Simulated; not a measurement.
Results of a calculation; reference values are marked as such.
Fm23+, configuration [Xe] 4f14 5d9 (the NIST ground configuration). Level of theory: non-relativistic Kohn-Sham, LDA (Slater exchange, Perdew-Wang correlation), spin-unpolarised, spherical densities, point nucleus; relativity is left out, which matters for an element this heavy (a radial shooting solver on a logarithmic mesh with Libxc functionals).

Unscreened Slater integrals over Kohn-Sham orbitals (cm^-1).

F0(5d,5d): 289180
F2(5d,5d): 154050
F4(5d,5d): 106480
F0(5d,5p): 295930
F2(5d,5p): 158280
G1(5d,5p): 201010
G3(5d,5p): 128610
F0(5d,5s): 299040
G2(5d,5s): 156990
F0(5d,4f): 362750
F2(5d,4f): 105420
F4(5d,4f): 52614
G1(5d,4f): 29212
G3(5d,4f): 31563
G5(5d,4f): 26820
F0(5p,5p): 303400
F2(5p,5p): 164030
F0(5p,5s): 306800
G1(5p,5s): 213090
F0(5p,4f): 375990
F2(5p,4f): 114270
G2(5p,4f): 31532
G4(5p,4f): 30262
F0(5s,5s): 310380
F0(5s,4f): 382520
G3(5s,4f): 32149
F0(4f,4f): 668430
F2(4f,4f): 350880
F4(4f,4f): 228110
F6(4f,4f): 166600

Derived for the open shells (J is the average intra-shell exchange parameter used in DFT+U). 5d: Racah B = F2/49 - 5 F4/441 = 1937 cm^-1, C = 35 F4/441 = 8451 cm^-1, C/B = 4.36, F4/F2 = 0.691, J = (F2 + F4)/14 = 18610 cm^-1.

The run behind this took 0.11 s on one thread (processor not recorded).
